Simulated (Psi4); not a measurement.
C3H7O, doublet, geometry from GFN2-xTB; HF/6-31G* in Psi4.

Starting point, a job that works:

Here is a job for Psi4.
```
memory 2 GB

molecule mol {
0 2
O     0.144342   -0.718650    0.067047
C    -0.007353    0.665673   -0.151109
C     1.413592   -1.200723   -0.007712
C    -1.467308    1.034826    0.057513
H     0.635332    1.225003    0.545541
H     0.307875    0.915086   -1.175526
H     2.243028   -0.524085    0.103346
H     1.497669   -2.231607    0.271952
H    -2.092367    0.476691   -0.634090
H    -1.771387    0.790990    1.071910
H    -1.608478    2.098472   -0.111658
}

set {
  basis 6-31g*
  reference uhf
}

energy('scf')
print_variables()
```

It converges to -192.47602 Eh.

Edit:
```diff
 0 2
-O     0.144342   -0.718650    0.067047
-C    -0.007353    0.665673   -0.151109
-C     1.413592   -1.200723   -0.007712
-C    -1.467308    1.034826    0.057513
-H     0.635332    1.225003    0.545541
-H     0.307875    0.915086   -1.175526
-H     2.243028   -0.524085    0.103346
-H     1.497669   -2.231607    0.271952
-H    -2.092367    0.476691   -0.634090
-H    -1.771387    0.790990    1.071910
-H    -1.608478    2.098472   -0.111658
+O     0.27276776   -1.35805261    0.12669994
+C    -0.01389510    1.25793979   -0.28555413
+C     2.67130200   -2.26903834   -0.01457310
+C    -2.77281026    1.95553790    0.10868289
+H     1.20060274    2.31491998    1.03092225
+H     0.58180005    1.72926209   -2.22142300
+H     4.23870829   -0.99037679    0.19529596
+H     2.83018509   -4.21712682    0.51391489
+H    -3.95400005    0.90081589   -1.19825563
+H    -3.34743569    1.49475367    2.02561569
+H    -3.03958233    3.96553662   -0.21100346
 }
```

Question: What does the program do after this edit?

Answer: Coordinates in bohr were typed where the program reads ångström. The run doesn't converge: `Could not converge SCF iterations in 100 iterations.`.

Edit:
```diff
 set {
-  basis 6-31g*
+  basis 6-331g*
   reference uhf
```

Question: Predict the outcome of the edited job.

Answer: The basis name is misspelt as 6-331g*. The program stops before any SCF cycle: `psi4.driver.qcdb.exceptions.BasisSetNotFound: BasisSet::construct: Unable to find a basis set for atom 1 for key BASIS among:`.

Edit:
```diff
 0 2
-O     0.144342   -0.718650    0.067047
-C    -0.007353    0.665673   -0.151109
-C     1.413592   -1.200723   -0.007712
-C    -1.467308    1.034826    0.057513
-H     0.635332    1.225003    0.545541
-H     0.307875    0.915086   -1.175526
-H     2.243028   -0.524085    0.103346
-H     1.497669   -2.231607    0.271952
-H    -2.092367    0.476691   -0.634090
-H    -1.771387    0.790990    1.071910
-H    -1.608478    2.098472   -0.111658
+O     0.14434248   -0.71865049    0.06704672
+C    -0.00735297    0.66567307   -0.15110874
+C     1.41359214   -1.20072338   -0.00771175
+C    -1.46730800    1.03482609    0.05751251
+H     0.63533161    1.22500290    0.54554056
+H     0.30787533    0.91508609   -1.17552643
+H     2.24302783   -0.52408483    0.10334617
+H     1.49766945   -2.23160741    0.27195205
+H    -2,09236672    0.47669124   -0.63408957
+H    -1.77138668    0.79098958    1.07190966
+H    -1.60847770    2.09847161   -0.11165822
 }
```

Question: What does the program do after this edit?

Answer: A coordinate of atom 9 has a decimal comma. The program stops before any SCF cycle: `qcelemental.exceptions.MoleculeFormatError: Unprocessable Molecule remnants under [psi4, xyz, xyz+, psi4+]:`.

Edit:
```diff
+symmetry d2h
 }
```

Question: What does the program do after this edit?

Answer: A point group was forced that the molecule lacks. The program stops before any SCF cycle: `Fatal Error: User specified point group (D2h) is not a subgroup of the highest`.
